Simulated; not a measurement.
Reactions of `BC(=C)C`.

Calculated with an electronic-structure code (gas phase, PBE0-D4/def2-TZVP geometries, no zero-point term in ΔE). CBS: MP2 limit from def2 TZ/QZ plus the TZ coupled-cluster correction, frozen cores. This one scheme is used for every species. Elements past krypton have def2 core potentials. For Sn outer-core shells are correlated without core-valence functions, which leaves a few kJ/mol of doubt a bond. Each species was taken in one conformer, which may not be the lowest. Close contacts that the SMILES don't draw, and that count in the energies: H···Al 1.92 Å in `B[S][Al]([F])[F]`.

**Question.** Order these by ΔE at CCSD(T)/CBS, lowest first. (Estimate.)
A. `BC(=C)C` + H–F → `C=C(C)F` + BH₃
B. `BC(=C)C` + `C[O][Sn]([CH3])([F])[SH]` → `C[O][Sn]([CH3])([F])[S]C` + `BC=C`
C. `BC(=C)C` + `NC(F)S` → `BNC(F)S` + `C=CC`
D. `BC(=C)C` + `[F][Al]([F])[SH]` → `B[S][Al]([F])[F]` + `C=CC`
E. `BC(=C)C` + CH₃NH₂ → `BNC` + `C=CC`
F. `BC(=C)C` + `C=N` → `BN=C` + `C=CC`
G. `BC(=C)C` + `[SiH3]C1CO1` → `BC1CO1` + `C=C(C)[SiH3]`

**Answer.** E (-136.3 kJ/mol), C (-117.6 kJ/mol), F (-96.0 kJ/mol), D (-76.3 kJ/mol), G (+1.0 kJ/mol), B (+23.8 kJ/mol), A (+90.3 kJ/mol).

Largest T1 diagnostic: 0.016, for `BN=C`.

Wall-clock times of runs on species here: PBE0-D4/def2-TZVP vibrational analysis (17 runs), 1.2 s to 4.2 min each. They ran on 2 to 4 threads of various AMD EPYC, Arm Neoverse and Intel Xeon processors (where recorded), plus one NVIDIA H100 GPU for one of the runs. Some shared hosts and GPUs; development build.
